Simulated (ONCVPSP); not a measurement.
Debugging a pseudopotential input (fermium (Fm), ONCVPSP 4.0.1)

Command:

```bash
oncvpsp.x < Fm.dat > Fm.out
```

Input:

```
# ATOM AND REFERENCE CONFIGURATION
# atsym  z   nc   nv     iexc    psfile
  Fm 100.00   13    4  -001012      upf
#
#   n    l    f
    1    0    2.00
    2    0    2.00
    2    1    6.00
    3    0    2.00
    3    1    6.00
    3    2   10.00
    4    0    2.00
    4    1    6.00
    4    2   10.00
    4    3   14.00
    5    0    2.00
    5    1    6.00
    5    2   10.00
    5    3   12.00
    6    0    2.00
    6    1    6.00
    7    0    2.00
#
# PSEUDOPOTENTIAL AND OPTIMIZATION
# lmax
    3
#
#   l,   rc,      ep,       ncon, nbas, qcut
    0    2.45    0.00    4    7    4.00
    1    2.10    0.00    3    6    5.30
    2    2.35    0.09    4   11    4.90
    3    1.15    0.00    4    9   15.00
#
# LOCAL POTENTIAL
# lloc, lpopt,  rc(5),   dvloc0
    4    5    0.85   -1.00
#
# VANDERBILT-KLEINMAN-BYLANDER PROJECTORs
# l, nproj, debl
    0    2    0.80
    1    2    2.30
    2    3    0.90
    3    2    0.40
#
# MODEL CORE CHARGE
# icmod, fcfact, rcfact
    3    2.00    1.60
#
# LOG DERIVATIVE ANALYSIS
# epsh1, epsh2, depsh
   -4.00    5.00    0.02
#
# OUTPUT GRID
# rlmax, drl
    6.00    0.01
#
# TEST CONFIGURATIONS
# ncnf
    4
# nvcnf
#   n    l    f
    4
    5    3   12.00
    6    0    2.00
    6    1    6.00
    7    0    1.00
#
    4
    5    3   12.00
    6    0    2.00
    6    1    6.00
    7    0    0.00
#
    4
    5    3   11.00
    6    0    2.00
    6    1    6.00
    7    0    0.00
#
    4
    5    3   12.00
    6    0    1.00
    6    1    6.00
    7    0    2.00
#
```

This is an input that runs to its end, with one change: nbas of l = 2 set to 11. The unchanged file is no sound one. Note: ghosts flagged at negative energy: s at -467.4 eV, p at -251.5 eV; GHOST(+) flagged for d at 1.96 eV, s at 60.5 eV. A true bound ghost makes a file unfit for plane-wave use.

Question: How does the run end?

Answer: The program refuses the input: "test_data: must have ncon+2 <= nbas <= ncon+5, l= 2".

```
ONCVPSP  (Optimized Norm-Conservinng Vanderbilt PSeudopotential)
scalar-relativistic version 4.0.1

test_data: must have ncon+2 <= nbas <= ncon+5, l=   2
ERROR: test_data found   1 ERROR; stopping
```
